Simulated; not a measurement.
Cf II, configuration [Rn] 5f9.5 7s1.5 (fractional occupations, a model configuration). All-electron calculation, scalar-relativistic Kohn-Sham, BLYP, spin-polarised, spherical densities, point nucleus; open shells are filled with parallel spins first (spin-orbit coupling, left out, can overturn this in heavy ions). Program: a radial shooting solver on a logarithmic mesh with Libxc functionals.

Normalised radial functions P(r) = r R(r), r in bohr:

r           5f up  5f down    7s up
0.001558   0.0000   0.0000   0.0358
0.002146   0.0000   0.0000   0.0413
0.002931   0.0000   0.0000   0.0459
0.004037   0.0000   0.0000   0.0485
0.005559   0.0000   0.0000   0.0470
0.007595   0.0001   0.0001   0.0391
0.01046    0.0002   0.0002   0.0219
0.0144     0.0007   0.0007  -0.0055
0.01968    0.0022   0.0021  -0.0383
0.0271     0.0063   0.0062  -0.0662
0.03732    0.0175   0.0173  -0.0674
0.05098    0.0442   0.0436  -0.0249
0.07021    0.1036   0.1023   0.0525
0.09669    0.2134   0.2108   0.1003
0.1321     0.3657   0.3612   0.0425
0.1819     0.5030   0.4967  -0.0941
0.2505     0.4795   0.4731  -0.1237
0.3422     0.1793   0.1761   0.0486
0.4713    -0.3576  -0.3546   0.1956
0.649     -0.8459  -0.8351   0.0298
0.8938    -1.0045  -0.9897  -0.2599
1.221     -0.8405  -0.8333  -0.2464
1.682     -0.5414  -0.5498   0.1218
2.316     -0.2800  -0.2979   0.5124
3.164     -0.1192  -0.1361   0.6259
4.357     -0.0376  -0.0480   0.4501
6         -0.0079  -0.0119   0.1921
8.197     -0.0010  -0.0018   0.0459
11.29     0.0000  -0.0001   0.0048

5f up: eigenvalue -14.200 eV, 1 radial node at r = 0.384 bohr, <r> = 1.15 bohr, 90 % of the charge inside 1.85 bohr. 5f down: eigenvalue -11.657 eV, 1 radial node at r = 0.384 bohr, <r> = 1.18 bohr, 90 % of the charge inside 1.92 bohr. 7s up: eigenvalue -10.294 eV, 6 radial nodes at r = 0.0136, 0.0569, 0.147, 0.319, 0.669, 1.54 bohr, <r> = 3.44 bohr, 90 % of the charge inside 4.98 bohr.

Timing: the run behind this took 0.44 s on one thread (processor not recorded).
